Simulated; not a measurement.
Consider the substitution at a C–N bond: `NC([SiH3])[SiH2]O` + HCl → `O[SiH2]C([SiH3])Cl` + NH₃.

Calculated with an electronic-structure code (gas phase, PBE0-D4/def2-TZVP geometries, no zero-point term in ΔE). CCSD(T)/CBS adds triple-zeta CCSD(T) − MP2 to the extrapolated MP2 energy (def2 sets, frozen cores). This one scheme is used for every species. DFT in def2-TZVPP. Each species was taken in one conformer, which may not be the lowest.

`NC([SiH3])[SiH2]O`:

Cartesian coordinates in Å:
```
N 1.258 0.667 -0.922
C 0.032 0.607 -0.106
Si 0.466 0.926 1.696
Si -0.952 -0.962 -0.380
O -1.059 -1.112 -2.024
H 1.050 0.425 -1.885
H 1.938 -0.009 -0.594
H -0.614 1.450 -0.391
H 0.963 2.312 1.892
H 1.532 -0.027 2.113
H -0.731 0.705 2.553
H -2.305 -0.896 0.243
H -0.228 -2.137 0.189
H -1.351 -1.949 -2.385
```

HCl:

Cartesian coordinates in Å:
```
Cl 0.325 0.470 0.287
H -0.325 -0.470 -0.287
```

`O[SiH2]C([SiH3])Cl`:

Z-matrix (Å, degrees):
```
Si
C 1 1.881
O 1 1.641 2 111.1
H 1 1.482 2 109.3 3 -117.0
H 1 1.486 2 107.2 3 122.8
Cl 2 1.806 1 106.3 3 -55.0
Si 2 1.883 1 116.1 3 -175.4
H 2 1.094 1 109.7 3 59.6
H 3 0.960 1 116.3 2 54.9
H 7 1.484 2 109.8 1 178.6
H 7 1.483 2 109.3 1 57.9
H 7 1.488 2 108.4 1 -61.6
```

NH₃:

Z-matrix (Å, degrees):
```
N
H 1 1.013
H 1 1.013 2 107.1
H 1 1.013 2 107.1 3 -114.5
```

Is it downhill or uphill in electronic energy at CCSD(T)/CBS, and by how much? (An estimate is asked.)

The program gave: Downhill: ΔE = -0.34 eV.

What do these levels give: r2SCAN-D4, r2SCAN, HF/def2-TZVPP, SCS-MP2/def2-TZVPP, CCSD/def2-TZVPP, HF/def2-QZVPP? (Estimate.)

Computed: r2SCAN-D4 -0.31, r2SCAN -0.31, HF/def2-TZVPP -0.32, SCS-MP2/def2-TZVPP -0.32, CCSD/def2-TZVPP -0.28, HF/def2-QZVPP -0.32 eV.

Largest T1 diagnostic among the species: 0.011.

Wall times of runs on species here (2 to 14 atoms): PBE0-D4/def2-TZVPP single point (4 runs), 0.2 to 4.9 s each on 2 to 4 threads; PBE0-D4/def2-TZVP vibrational analysis (2 runs), 1.5 to 7.5 s each on 2 threads; PBE0-D4/def2-TZVP relaxation (4 runs), 0.65 to 43 s each on 2 to 4 threads; CCSD(T)/def2-TZVPP single point (4 runs), 0.25 s to 18 min each on 2 to 4 threads. They ran on various AMD EPYC, Arm Neoverse and Intel Xeon processors (where recorded). Some hosts were shared, and the program was a development build.
